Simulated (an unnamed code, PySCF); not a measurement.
3-silylpropylsilane (C3H12Si2), SMILES [SiH3]CCC[SiH3]. Atoms are numbered in the order given.

```xyz
17

Si     1.9774     0.8073    -0.3054
C      1.0211    -0.2094     0.9677
C      0.1842    -1.3593     0.3843
C     -0.8678    -0.9203    -0.6471
Si    -2.1302     0.3351    -0.0152
H      2.7471    -0.1040    -1.2070
H      2.9360     1.7186     0.3877
H      1.0726     1.6410    -1.1510
H      1.7585    -0.6141     1.6823
H      0.3873     0.4796     1.5547
H     -0.3220    -1.8926     1.2078
H      0.8623    -2.0956    -0.0816
H     -0.3843    -0.5009    -1.5478
H     -1.4321    -1.8017    -0.9979
H     -3.2336     0.4910    -1.0093
H     -2.7122    -0.1382     1.2783
H     -1.5191     1.6777     0.2148
```

Geometry: ωB97X-D3(BJ)/def2-SVP. The values are those of a single conformer.

Two levels are set side by side: PBE-D3(BJ)/def2-SVP (unnamed code) and ωB97X-D3(BJ)/def2-SVP (PySCF). Each level has its own optimised geometry; the coordinates shown are those of the second. Frequencies come from the Hessian of PySCF at each geometry. Differences are taken from unrounded values.

| quantity | ωB97X-D3(BJ) |
|---|---|
| mean bond length (Å) | 1.403 |
| bond Si1–C2 (Å) | 1.889 |
| bond C2–C3 (Å) | 1.537 |
| bond C3–C4 (Å) | 1.537 |
| bond C4–Si5 (Å) | 1.889 |
| bond Si1–H6 (Å) | 1.495 |
| bond Si1–H7 (Å) | 1.493 |
| bond Si1–H8 (Å) | 1.493 |
| bond C2–H9 (Å) | 1.104 |
| bond C2–H10 (Å) | 1.105 |
| bond C3–H11 (Å) | 1.104 |
| bond C3–H12 (Å) | 1.104 |
| bond C4–H13 (Å) | 1.105 |
| bond C4–H14 (Å) | 1.104 |
| bond Si5–H15 (Å) | 1.493 |
| bond Si5–H16 (Å) | 1.495 |
| bond Si5–H17 (Å) | 1.493 |
| highest harmonic wavenumber (cm⁻¹) | 3125 |
| mean harmonic wavenumber (cm⁻¹) | 1320 |
| zero-point energy (kcal/mol) | 84.91 |

Task: What does PBE-D3(BJ) give, and how far is it from ωB97X-D3(BJ)? (An estimate is asked for; the answer gives what the named calculation found.)

Result: 
```json
[
 {"quantity": "mean bond length (Å)", "PBE-D3(BJ)": "1.412", "PBE-D3(BJ) minus ωB97X-D3(BJ)": "0.010"},
 {"quantity": "bond Si1–C2 (Å)", "PBE-D3(BJ)": "1.902", "PBE-D3(BJ) minus ωB97X-D3(BJ)": "0.013"},
 {"quantity": "bond C2–C3 (Å)", "PBE-D3(BJ)": "1.540", "PBE-D3(BJ) minus ωB97X-D3(BJ)": "0.002"},
 {"quantity": "bond C3–C4 (Å)", "PBE-D3(BJ)": "1.540", "PBE-D3(BJ) minus ωB97X-D3(BJ)": "0.002"},
 {"quantity": "bond C4–Si5 (Å)", "PBE-D3(BJ)": "1.902", "PBE-D3(BJ) minus ωB97X-D3(BJ)": "0.013"},
 {"quantity": "bond Si1–H6 (Å)", "PBE-D3(BJ)": "1.508", "PBE-D3(BJ) minus ωB97X-D3(BJ)": "0.012"},
 {"quantity": "bond Si1–H7 (Å)", "PBE-D3(BJ)": "1.505", "PBE-D3(BJ) minus ωB97X-D3(BJ)": "0.012"},
 {"quantity": "bond Si1–H8 (Å)", "PBE-D3(BJ)": "1.506", "PBE-D3(BJ) minus ωB97X-D3(BJ)": "0.013"},
 {"quantity": "bond C2–H9 (Å)", "PBE-D3(BJ)": "1.112", "PBE-D3(BJ) minus ωB97X-D3(BJ)": "0.008"},
 {"quantity": "bond C2–H10 (Å)", "PBE-D3(BJ)": "1.113", "PBE-D3(BJ) minus ωB97X-D3(BJ)": "0.008"},
 {"quantity": "bond C3–H11 (Å)", "PBE-D3(BJ)": "1.112", "PBE-D3(BJ) minus ωB97X-D3(BJ)": "0.008"},
 {"quantity": "bond C3–H12 (Å)", "PBE-D3(BJ)": "1.112", "PBE-D3(BJ) minus ωB97X-D3(BJ)": "0.008"},
 {"quantity": "bond C4–H13 (Å)", "PBE-D3(BJ)": "1.113", "PBE-D3(BJ) minus ωB97X-D3(BJ)": "0.008"},
 {"quantity": "bond C4–H14 (Å)", "PBE-D3(BJ)": "1.112", "PBE-D3(BJ) minus ωB97X-D3(BJ)": "0.008"},
 {"quantity": "bond Si5–H15 (Å)", "PBE-D3(BJ)": "1.505", "PBE-D3(BJ) minus ωB97X-D3(BJ)": "0.012"},
 {"quantity": "bond Si5–H16 (Å)", "PBE-D3(BJ)": "1.508", "PBE-D3(BJ) minus ωB97X-D3(BJ)": "0.012"},
 {"quantity": "bond Si5–H17 (Å)", "PBE-D3(BJ)": "1.506", "PBE-D3(BJ) minus ωB97X-D3(BJ)": "0.013"},
 {"quantity": "highest harmonic wavenumber (cm⁻¹)", "PBE-D3(BJ)": "3022", "PBE-D3(BJ) minus ωB97X-D3(BJ)": "-103"},
 {"quantity": "mean harmonic wavenumber (cm⁻¹)", "PBE-D3(BJ)": "1264", "PBE-D3(BJ) minus ωB97X-D3(BJ)": "-56"},
 {"quantity": "zero-point energy (kcal/mol)", "PBE-D3(BJ)": "81.32", "PBE-D3(BJ) minus ωB97X-D3(BJ)": "-3.59"}
]
```

Exact exchange shortens and stiffens bonds; PBE has none. Differences between two approximate levels are no errors against the true value.
